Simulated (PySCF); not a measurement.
**Unknown compound**

An unknown has the formula C₄H₁₀FNSi. Its calculated NMR data are:

1H NMR (400 MHz, computed): δ 5.31 (m, 1H), 2.57 (m, 1H), 2.36 (m, 1H), 2.35 (m, 1H), 2.05 (m, 1H), 2.05 (m, 1H), 2.04 (m, 1H), 1.81 (m, 1H), 0.51 (br s, 2H).

13C{1H} NMR (computed): δ 22.8 (CH2), 22.4 (CH2), 22.3 (CH), 21.0 (CH2).

Theory: PBE0/pcSseg-1 with gauge-including orbitals, structure optimised with GFN2-xTB, in PySCF 2.14.0 with density-fitted response routines (equivalent nuclei averaged, a single conformation, gas phase, non-relativistic Hamiltonian).

Scale: 1H (σ = 31.72 ppm) and 13C (σ = 186.93 ppm) vs TMS (reference shieldings calculated alike).

Problem. Which of these isomers gave the spectra?
A. F[C@@H]([SiH3])[C@@H]1CCN1
B. N[Si@@H](F)C1CCC1
C. F[C@H]1C[C@@H](N[SiH3])C1

Solution. B. 

- The formula gives 1 degree of unsaturation (1 ring in the answer).
- 4 carbon signals for 4 carbons: no two carbons are equivalent.
- Carbon types of the structure: 1 × CH, 3 × CH2, leaving 3 H on heteroatoms.
- δC 22.8, 22.4, 21.0: sp3 CH2 in a ring; a saturated carbon with 2 carbon neighbours and no heteroatom attached.
- δC 22.3: sp3 CH bonded to Si.
- δH 5.31: hydrogen on a silicon bonded to C, F, N.
- δH 2.04: hydrogen on an sp3 CH bonded to Si.
- δH 0.51: hydrogen on a nitrogen bonded to Si; exchangeable, gas-phase position.

The others: F[C@H]1C[C@@H](N[SiH3])C1 would give 3 carbon signals, not 4; F[C@@H]([SiH3])[C@@H]1CCN1 would give 7 signals for carbon-bound and other non-exchanging H, not 8.

OH/NH shifts are gas-phase values; hydrogen bonding in solution moves them, usually downfield. Splittings by 19F in the carbon and heteronuclear signals aren't shown, as no couplings were computed. Shifts are as computed. Against solution values, carbons near 30 ppm lie about +3 ppm off and those near 130 ppm about +5 ppm. Of 1211 compounds with measured shifts, 218 miss one by over three times the rms of a fit or turn the order of signals round; such compounds aren't used in these exercises. Multiplicities follow the n + 1 count of equivalent neighbours, as no J values were calculated; m marks all less simple cases, F and P coupling included.

Run times: 3 timed runs behind this (PBE0/pcSseg-1 NMR shielding; inputs of 17 atoms) needed 22 to 93 s of wall time each, on one thread of various Arm Neoverse and Intel Xeon processors. The hosts were shared with other jobs, which can slow a run.
